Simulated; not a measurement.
Two isomers of CH9BSSi2: A = `B[SiH](S)[SiH2]C`, B = `B[SiH2]CS[SiH3]`.

Computed with an electronic-structure code on PBE0-D4/def2-TZVP structures; ΔE is electronic, products minus reactants. CBS: MP2 limit from def2 TZ/QZ plus the TZ coupled-cluster correction, frozen cores. Functionals use def2-TZVPP. B3LYP here is the variant with VWN-RPA as its local correlation; programs differ in this. One conformer a species, not always the lowest.

A:

Z-matrix (Å, degrees):
```
Si
S 1 2.161
Si 1 2.361 2 108.6
B 1 1.987 2 114.9 3 117.3
H 1 1.488 2 104.4 3 -116.3
H 2 1.344 1 94.3 3 -75.8
C 3 1.876 1 109.7 2 49.0
H 3 1.490 1 107.7 2 -71.3
H 3 1.492 1 110.6 2 171.1
H 4 1.197 1 121.2 2 -31.1
H 4 1.196 1 120.5 2 155.6
H 7 1.092 3 111.1 1 63.0
H 7 1.092 3 110.2 1 -57.0
H 7 1.092 3 110.8 1 -176.7
```

B:

Z-matrix (Å, degrees):
```
Si
C 1 1.887
B 1 2.011 2 114.7
H 1 1.490 2 108.3 3 -123.7
H 1 1.493 2 108.9 3 119.5
S 2 1.828 1 112.9 3 -179.9
H 2 1.093 1 111.9 3 -55.1
H 2 1.093 1 109.7 3 62.8
H 3 1.197 1 119.5 2 -172.7
H 3 1.197 1 123.4 2 8.7
Si 6 2.125 2 100.8 1 85.0
H 11 1.488 6 110.0 2 54.9
H 11 1.483 6 105.4 2 174.1
H 11 1.486 6 113.1 2 -65.9
```

Q: Which isomer does CCSD(T)/CBS put lower? Give the gap. (Best estimate.)

A: the program gave: A, by 71.9 kJ/mol.

Q: Give E(B) − E(A) in kJ/mol with PBE0-D4, HF/def2-TZVPP, ωB97M-V, r2SCAN-D4, CCSD(T)/def2-TZVPP, B3LYP-D4, CCSD/def2-TZVPP. (An estimate is asked.)

A: the program gave: PBE0-D4 83.3, HF/def2-TZVPP 61.6, ωB97M-V 70.2, r2SCAN-D4 82.9, CCSD(T)/def2-TZVPP 72.6, B3LYP-D4 74.8, CCSD/def2-TZVPP 71.7. None reverses the order clearly.

Largest T1 diagnostic: 0.013.

In def2-TZVPP, CCSD(T) changes the Hartree–Fock value by +11.1 kJ/mol (the triples alone add +0.9 kJ/mol) and MP2 changes it by +7.7 kJ/mol. From PBE to PBE0 (25 % exact exchange), in def2-TZVPP and without D4, E(B) − E(A) moves by −3.0 kJ/mol.

Wall-clock times of runs on species here (14 atoms): PBE0-D4/def2-TZVPP single point (2 runs), 4.1 to 5.5 s each; r2SCAN-D4/def2-TZVPP single point (2 runs), 6 to 8 s each; B97M-V/def2-TZVPP single point, 12 s; wB97M-V/def2-TZVPP single point (2 runs), 15 to 22 s each; PBE0-D4/def2-TZVP vibrational analysis, 3.7 min; CCSD(T)/def2-TZVPP single point (2 runs), 13 to 19 min each. They ran on 4 threads of Arm Neoverse V1 or Arm Neoverse V2. The hosts were shared, so the times are rough. The program was a development build.
